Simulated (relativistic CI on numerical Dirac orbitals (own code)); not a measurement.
## Es3+ (5f10) in a crystal field

Calculated by Dirac-Coulomb-Breit CI, separate exchange-only KLI orbitals for each configuration, QED by a radiative potential, one configuration in a parametric crystal field, unscaled Slater integrals (own radial code). With so little scaling, terms lie 10 to 35 % too far apart, which can change the order of excited levels.

Field parameters in Wybourne normalisation. The field is a parameter set, without covalency.

S and J are read from ⟨S²⟩ = S(S + 1) and ⟨J²⟩ = J(J + 1) of each level; they are not fictitious spins.

D3d, B20 = -2880, B40 = 1540, B43 = -3170, B60 = 1210, B63 = -800, B66 = 450 cm⁻¹, the lowest 16 levels:

```tsv
E (cm⁻¹)	Degeneracy	Irrep	S	J
0.0	1	A2	1.84	8.00
15.6	2	E	1.83	8.00
60.6	2	E	1.83	8.00
92.1	1	A1	1.83	8.00
224	1	A1	1.83	7.99
235	2	E	1.83	7.99
261	2	E	1.83	8.00
634	2	E	1.82	8.00
666	1	A2	1.82	8.00
686	1	A1	1.82	8.00
828	2	E	1.82	8.00
10413	1	A2	1.92	6.97
10451	2	E	1.92	6.98
10533	2	E	1.93	6.99
10592	1	A1	1.93	6.99
10646	1	A2	1.92	6.99
```

D4h, B20 = 5400, B40 = -2740, B44 = 760, B60 = -1460, B64 = 1980 cm⁻¹, the lowest 10 levels:

```json
{"E (cm⁻¹)": "0.0", "Degeneracy": "2", "Irrep": "E", "S": "1.84", "J": "8.00"}
{"E (cm⁻¹)": "188", "Degeneracy": "1", "Irrep": "B2", "S": "1.84", "J": "8.00"}
{"E (cm⁻¹)": "223", "Degeneracy": "1", "Irrep": "B1", "S": "1.84", "J": "8.00"}
{"E (cm⁻¹)": "352", "Degeneracy": "1", "Irrep": "A2", "S": "1.83", "J": "8.00"}
{"E (cm⁻¹)": "352", "Degeneracy": "1", "Irrep": "A1", "S": "1.83", "J": "8.00"}
{"E (cm⁻¹)": "555", "Degeneracy": "2", "Irrep": "E", "S": "1.83", "J": "7.99"}
{"E (cm⁻¹)": "845", "Degeneracy": "1", "Irrep": "A1", "S": "1.82", "J": "7.99"}
{"E (cm⁻¹)": "864", "Degeneracy": "2", "Irrep": "E", "S": "1.82", "J": "7.99"}
{"E (cm⁻¹)": "870", "Degeneracy": "1", "Irrep": "B2", "S": "1.82", "J": "7.99"}
{"E (cm⁻¹)": "959", "Degeneracy": "1", "Irrep": "A2", "S": "1.82", "J": "8.00"}
```

D4h, B20 = 300, B40 = -2100, B44 = -2060, B60 = -690, B64 = 780 cm⁻¹, the lowest 16 levels:

```tsv
E (cm⁻¹)	Degeneracy	Irrep	S	J
0.0	2	E	1.83	8.00
14.5	1	A1	1.83	8.00
33.2	1	B2	1.83	8.00
33.4	1	B1	1.83	8.00
41.8	1	B2	1.83	8.00
60.4	2	E	1.83	8.00
152	2	E	1.83	8.00
193	1	A2	1.83	8.00
352	1	A1	1.82	8.00
385	1	A2	1.82	8.00
456	1	A1	1.82	8.00
467	2	E	1.82	8.00
484	1	B1	1.82	8.00
10484	2	E	1.93	6.99
10484	1	A2	1.93	7.00
10492	1	B1	1.93	6.99
```

The next free-ion level lies 10420 cm⁻¹ above the lowest; the field splits the ground level into components whose J stays near 8 as long as their spread is small against that gap.

Levels of this model without a field, named by their leading LS term: ⁵I8 0, ⁵I7 10420, ³G5 13695, ⁵I6 14659, ³D2 16819, ⁵I5 20157, ⁵I4 20545, ⁵F4 21689 cm⁻¹.
